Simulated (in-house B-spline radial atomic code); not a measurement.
Configurations of Db2+, with energies counted from [Rn] 5f14 (6d3/2)2 7s1. All numbers are computed (Dirac-Hartree-Fock, average of each configuration as written; Fermi nucleus of rms radius 5.95995 fm) with an all-electron radial atomic-structure program (B-spline basis), not measured. Energies include first-order Breit, QED and recoil terms.

Occupations are held fixed; configurations that lie above the ionisation limit could autoionise.

```csv
configuration,E - E(ref) (eV),highest orbital,its <r> (bohr)
[Rn] 5f14 (6d3/2)1 (6d5/2)1 7s1,1.16,6d5/2,2.209
[Rn] 5f14 (6d5/2)2 7s1,2.0996,6d5/2,2.196
[Rn] 5f14 (6d5/2)1 (6f7/2)1 7s1,16.367,6f7/2,5.639
[Rn] 5f14 (6d5/2)1 (6g9/2)1 7s1,20.859,6g9/2,14.57
[Rn] 5f14 (6d3/2)1 7s1 (8g7/2)1,21.123,8g7/2,28.53
[Xe] 4f14 5d10 5f14 6s2 (6p1/2)2 (6p3/2)3 (6d3/2)1 (6d5/2)1 (6f7/2)1 7s1,48.652,6f7/2,5.597
```

Task: Order these further configurations by energy, lowest first.
A. [Rn] 5f14 (6d3/2)1 7s1 (10p1/2)1
B. [Xe] 4f14 5d10 5f14 6s2 (6p1/2)1 (6p3/2)4 (6d5/2)2 7s1 (7d3/2)1
C. [Rn] 5f14 (6d3/2)2 (10p1/2)1
D. [Xe] 4f14 (5d3/2)3 (5d5/2)6 5f14 6s2 6p6 (6d5/2)3 7s1
E. [Xe] 4f14 (5d3/2)3 (5d5/2)6 5f14 6s2 6p6 (6d5/2)2 7s1 (9g9/2)1

Result: C (19.079 eV), A (19.312 eV), B (71.67 eV), D (208.1 eV), E (230.34 eV).

Task: How far above the reference does [Rn] 5f14 (6d3/2)1 (6d5/2)1 11s1 lie?

Result: 21.111 eV; its least bound orbital is 11s1/2 with <r> = 20.73 bohr.

Cost: 13 timed runs behind this took 2.2 to 7.3 s of wall time each (median 2.3 s), on one thread (processor not recorded).
